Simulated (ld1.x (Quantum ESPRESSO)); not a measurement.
**carbon (C): PAW pseudisation with LDA (PZ), scalar-relativistic reference atom.**

ld1.x (Quantum ESPRESSO) 7.5 input, shortened:

```
&input
   title='C', zed=6., rel=1, dft='PZ', iswitch=3,
   config='[He] 2s2 2p2'
 /
 &inputp
   pseudotype=3, lpaw=.true., tm=.true., lloc=-2, rcloc=2.35,
   nlcc=.true., new_core_ps=.true.,
   which_augfun='PSQ', rmatch_augfun=0.30
 /
4
2S  1  0   2.00   0.00  0.40  0.40  0.0
2S  1  0   0.00   3.65  0.40  0.40  0.0
2P  2  1   2.00   0.00  2.40  3.10  0.0
2P  2  1   0.00   3.15  2.40  3.10  0.0
 &test
   configts(1)='2s2 2p2'
 /
```

Problem. Does the generator finish with these settings?

Solution. No. ld1.x (Quantum ESPRESSO) 7.5 stopped with "invmat: error in DGETRF": a PAW channel has rcut = rcutus, so it is not pseudised and its block of the matrix B = ⟨φ|χ⟩ is zero.

Run time: the calculation behind this lasted 0.05 s of wall time on one thread (processor not recorded).
